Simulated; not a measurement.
The input (input.yaml):

```yaml
crystal:
  periodic: [false, false, false]
  atoms:
    - { symbol: Ge, position_ang: [0.384007, -0.012079, -0.147267] }
    - { symbol: H, position_ang: [0.419716, 0.002935, 1.391753] }
    - { symbol: H, position_ang: [1.792979, 0.074438, -0.750414] }
    - { symbol: H, position_ang: [-0.452761, 1.18722, -0.612119] }
    - { symbol: H, position_ang: [-0.292517, -1.31068, -0.601226] }
    - { symbol: Si, position_ang: [-2.812405, 0.01281, 1.35312] }
    - { symbol: H, position_ang: [-3.011846, -0.88201, 0.188053] }
    - { symbol: H, position_ang: [-3.677052, -0.449389, 2.471494] }
    - { symbol: H, position_ang: [-3.196089, 1.394225, 0.977944] }
    - { symbol: H, position_ang: [-1.417233, -0.01747, 1.801462] }
basis:
  gaussian: { orbitals: def2-SVP }
hamiltonian:
  xc: hf
relax:
  f_tol: 0.03
  max_steps: 50
output:
  orbitals: {}
```

Run as:

```bash
$ dft run input.yaml --threads 1 --pin off --max-ram 2048MiB --backend cpu --events-out ev --progress --plain --runs-dir out
```

Hardware: 1 thread of Arm Neoverse V2, with other jobs on the host.

Task: Roughly how long does this run take, and how much memory?

Result: 19 s, with a peak of 0.17 GiB, for 12 ionic steps.
